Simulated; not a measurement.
```yaml
crystal:
  periodic: [false, false, false]
  atoms:
    - {symbol: Ge, position_ang: [0.882377, -1.891502, -0.533539]}
    - {symbol: Ge, position_ang: [-0.054599, 2.623423, 0.645535]}
    - {symbol: Ge, position_ang: [-1.837373, -0.269971, -2.540788]}
    - {symbol: Te, position_ang: [1.228424, -2.871917, 2.036382]}
    - {symbol: Te, position_ang: [0.848160, 0.321695, -2.847040]}
    - {symbol: Te, position_ang: [-0.971592, 2.357496, -1.981238]}
    - {symbol: Te, position_ang: [-1.706741, -1.629835, -0.266241]}
    - {symbol: Te, position_ang: [1.799377, 0.672421, 0.078195]}
    - {symbol: Te, position_ang: [1.120795, -0.261196, 2.960443]}
    - {symbol: Te, position_ang: [-1.308818, 0.949365, 2.448290]}
basis:
  gaussian: {orbitals: def2-TZVP}
hamiltonian: {xc: {name: wPBEh}}
charge: 1
output: {forces: true}
```

```sh
$ dft run in.yaml --threads 4 --pin off --events-out ev --progress --plain --max-ram 9574MiB
```

Question: Predict how the program answers.

Answer: The program refused the input. The input holds a key that doesn't belong there (the charge goes under total_charge).
```
Error: YAML parse error: error: line 17 column 1: unknown field `charge`, expected one of crystal, accuracy, basis, kpoints, hamiltonian, magnetization, projection, total_charge, correlation, batch, efield, external_charges, scf, relax, neb, saddle, md, ramp, phonons, dielectric, real_time, elastic, magnetic_configurations, gw, evaluate, workflow, output, checkpoint, execution
15 |   gaussian: {orbitals: def2-TZVP}
16 | hamiltonian: {xc: {name: wPBEh}}
17 | charge: 1
18 | output: {forces: true}
```

A run of the calculation behind this (10 atoms in its input) lasted 0.05 s of wall time on 4 threads of Intel Xeon at 2.5 GHz. The host was shared, so the time is rough. The program was a development build.
